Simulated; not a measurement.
Values are calculated unless marked as measured or tabulated.
The mean radii <r> (bohr) of the occupied orbitals of an atom or ion are listed with their occupations. Code: a radial shooting solver on a logarithmic mesh with Libxc functionals. Model: scalar-relativistic Kohn-Sham, PBE, spin-polarised, spherical densities, point nucleus.

orbital  occ.      <r>
1s up       1  0.01528
1s down     1  0.01528
2s up       1  0.06427
2s down     1  0.06427
2p up       3  0.05883
2p down     3  0.05883
3s up       1   0.1658
3s down     1   0.1658
3p up       3   0.1685
3p down     3   0.1685
3d up       5   0.1528
3d down     5   0.1528
4s up       1   0.3632
4s down     1   0.3632
4p up       3   0.3884
4p down     3   0.3884
4d up       5   0.4063
4d down     5   0.4063
4f up       7   0.4176
4f down     7   0.4176
5s up       1   0.7881
5s down     1   0.7880
5p up       3   0.8939
5p down     3   0.8934
5d up       5    1.110
5d down     5    1.106
6s up       1    1.813
6s down     1    1.807
6p up       1    2.173

Name the element and its charge. Open shells, if any, are filled with parallel spins first.

Answer. Z = 85, astatine, charge +4: At4+ in [Hg] 6p1. The 1s radius gives Z: for a bare nucleus <r> = (2 gamma + 1)/(2Z) with gamma = sqrt(1 - (Z/c)^2), 0.01511 bohr for Z = 85, and screening makes it slightly larger (0.01528 here). The occupations add up to 81, and the charge is Z minus that.

Run time: the run behind this needed 0.44 s on one thread (processor not recorded).
